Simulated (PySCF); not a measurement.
Precursor series Zr OCH3-H. Isolated molecules, 0 K electronic values unless said otherwise. One relaxed conformer stands for each flexible species; it need not be the lowest.

The HOMO from two functionals at the same geometries (BP86-D3(BJ)/def2-SVP), both in PySCF: PBE-D3(BJ)/def2-TZVP and B3LYP-D3(BJ)/def2-TZVP. B3LYP has the VWN-RPA correlation part, as in Gaussian. 

```tsv
species	B3LYP-D3(BJ)/def2-TZVP (eV)
0 of 4 OCH3 replaced by H	-7.29
1 of 4 OCH3 replaced by H	-7.23
2 of 4 OCH3 replaced by H	-7.27
3 of 4 OCH3 replaced by H	-7.71
4 of 4 OCH3 replaced by H ([Zr(H)4])	-8.34
```

Task: What does PBE-D3(BJ)/def2-TZVP give for each?

Result: 
- 0 of 4 OCH3 replaced by H: -6.01
- 1 of 4 OCH3 replaced by H: -6.06
- 2 of 4 OCH3 replaced by H: -6.10
- 3 of 4 OCH3 replaced by H: -6.54
- 4 of 4 OCH3 replaced by H ([Zr(H)4]): -7.20
Over these rows, drawn at random from the members with no instability flagged (it was tested for open shells, ions and some series alone), PBE minus B3LYP-D3(BJ): mean +1.18 eV, from +1.14 eV to +1.28 eV.
